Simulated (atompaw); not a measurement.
# Plane-wave convergence, PAW (atompaw) potential for Ho

```json
{
 "Element": "Ho (Z = 67)",
 "Generator": "atompaw 4.2.0.5",
 "Type": "PAW",
 "Functional": "LDA (PW92)",
 "Relativity": "scalar-relativistic",
 "Frozen core": "[Kr] 4d10",
 "Valence charge": "21",
 "Reference configuration": "4f10.5 5s2 5p6 5d0.5 6s2 6p0",
 "Partial waves": "5s (bound): rc 1.70 bohr; 6s (bound): rc 3.00 bohr; 5p (bound): rc 2.25 bohr; 6p (bound, empty): rc 3.00 bohr; 5d (bound): rc 3.00 bohr; 5d channel at 0.35 Ry: rc 3.00 bohr; 4f (bound): rc 0.90 bohr; 4f channel at 4.9 Ry: rc 0.90 bohr",
 "Local potential": "bessel scheme, radius 1.95 bohr",
 "Core correction": "smooth core density matched at 1.60 bohr",
 "Augmentation charge": "sinc compensation charge, radius 2.85 bohr; PAW radius 3.00 bohr; waves and projectors: custom rrkj gramschmidtortho"
}
```

The pseudo-atom Hamiltonian at the reference potential is diagonalised in spherical Bessel functions j_l(qr) that vanish at 20 bohr, with q² up to the cutoff. All-electron valence levels (Ry): 5s -3.8641, 6s -0.3126, 5p -2.0341, 6p -0.0970, 5d -0.1328, 4f -0.4685.

Question: How do the lowest levels (Ry) of each channel move with the cutoff, and are there ghosts?

Answer:

```json
{"cutoff (Ry)": "8", "s #1": "-3.7079", "s #2": "-0.3126", "p #1": "-1.8549", "p #2": "-0.0970", "p #3": "0.0470", "d #1": "-0.1278", "d #2": "0.0527", "f #1": "0.0978", "Σ f·Δε (mRy)": "7334.6"}
{"cutoff (Ry)": "25", "s #1": "-3.8639", "s #2": "-0.3126", "p #1": "-2.0340", "p #2": "-0.0970", "p #3": "0.0470", "d #1": "-0.1328", "d #2": "0.0522", "f #1": "0.0978", "Σ f·Δε (mRy)": "5945.1"}
{"cutoff (Ry)": "50", "s #1": "-3.8641", "s #2": "-0.3126", "p #1": "-2.0341", "p #2": "-0.0970", "p #3": "0.0470", "d #1": "-0.1328", "d #2": "0.0522", "f #1": "0.0978", "Σ f·Δε (mRy)": "5943.8"}
{"cutoff (Ry)": "100", "s #1": "-3.8641", "s #2": "-0.3126", "p #1": "-2.0341", "p #2": "-0.0970", "p #3": "0.0470", "d #1": "-0.1328", "d #2": "0.0522", "f #1": "-0.0871", "Σ f·Δε (mRy)": "4002.2"}
{"cutoff (Ry)": "180", "s #1": "-3.8641", "s #2": "-0.3126", "p #1": "-2.0341", "p #2": "-0.0970", "p #3": "0.0470", "d #1": "-0.1328", "d #2": "0.0522", "f #1": "-0.4649", "Σ f·Δε (mRy)": "35.4"}
{"cutoff (Ry)": "400", "s #1": "-3.8641", "s #2": "-0.3126", "p #1": "-2.0341", "p #2": "-0.0970", "p #3": "0.0470", "d #1": "-0.1328", "d #2": "0.0522", "f #1": "-0.4683", "Σ f·Δε (mRy)": "0.0"}
```

Result: no extra level below or beside the all-electron valence levels (s, p, d, f tested); 10 mRy is reached at 260 Ry and 1 mRy at over 300 Ry.

Time and hardware: the atompaw run behind this took 28 s of wall time on one thread (processor not recorded).
